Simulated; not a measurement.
Species: Fm III. Configuration: [Rn] 5f12.

Calculated with a radial shooting solver on a logarithmic mesh with Libxc functionals: scalar-relativistic Kohn-Sham, PBEsol, spin-polarised, spherical densities, point nucleus; open shells are filled with parallel spins first (spin-orbit coupling, left out, can overturn this in heavy ions).

Energy parts (hartree):
total: -34724.8942
kinetic: 42673.4377
electron-nucleus: -89569.1122
Hartree: 12713.4514
exchange-correlation: -542.6711

Orbitals (lengths in bohr, moments of r in powers of bohr; r(90%) holds 90 % of the orbital's charge):
orbital  occ.  eigenvalue (hartree)  r(90%)
1s up       1             -5253.819  0.0224
1s down     1             -5253.819  0.0224
2s up       1             -1015.571  0.0788
2s down     1             -1015.571  0.0788
2p up       3             -814.1938  0.0789
2p down     3             -814.1933  0.0789
3s up       1             -263.3831   0.191
3s down     1             -263.3729   0.191
3p up       3             -208.6197   0.204
3p down     3             -208.6088   0.204
3d up       5             -167.5938   0.193
3d down     5             -167.5851   0.193
4s up       1             -70.58506   0.399
4s down     1             -70.57815   0.399
4p up       3             -52.78884   0.439
4p down     3             -52.78287   0.439
4d up       5             -37.16350   0.464
4d down     5             -37.15682   0.464
4f up       7             -21.35708   0.467
4f down     7             -21.34696   0.467
5s up       1             -16.62189   0.797
5s down     1             -16.59132   0.797
5p up       3             -10.92031   0.914
5p down     3             -10.88189   0.913
5d up       5              -5.57398    1.08
5d down     5              -5.53010    1.08
5f up       7              -0.74365    1.78
5f down     5              -0.70244    1.81
6s up       1              -2.77352    1.78
6s down     1              -2.73585    1.78
6p up       3              -1.47163    2.31
6p down     3              -1.44551    2.32

The highest occupied level is 5f down at -19.114 eV. Spin moment in Bohr magnetons: 2. Summed over all electrons, <r^2> = 52.55 bohr^2, which gives a Langevin (diamagnetic) susceptibility term of -41.6 x 10^-6 cm^3/mol.

Timing: the calculation behind this took 0.42 s (wall time) on one thread (processor not recorded).
